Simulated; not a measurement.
The gradient vanishes at this geometry of ZrH2Cl (point group C2v).

```xyz
4

Zr    -0.1148     0.0000     0.0000
H     -1.0528     0.0000     1.6137
H     -1.0528     0.0000    -1.6137
Cl     2.2204     0.0000     0.0000
```
Charge 0, spin multiplicity 2.

Q: Is this stationary point a minimum or a saddle point for PBE-D3(BJ)/def2-TZVP with def2 ECPs, unrestricted as run? Give the evidence from the Hessian.

A: First-order saddle, 183i cm⁻¹. Harmonic wavenumbers (cm⁻¹): 183i, 345, 382, 682, 1618, 1632. The lowest imaginary mode moves mainly H2, H3. Stepping along it and relaxing lowers the energy by 1.85 kJ/mol: the bonds are kept, in a shape that is pyramidal, angles summing to 347° (that point against this one: another conformation or arrangement), and the point group is then Cs (minimum). The finite-difference Hessian keeps the D3 coordination weights fixed. At the final point <S²> = 0.75. Spin–orbit coupling is left out, which matters for heavy atoms. The multiplicity was held at 2; other spin states were not compared, and one may lie lower.
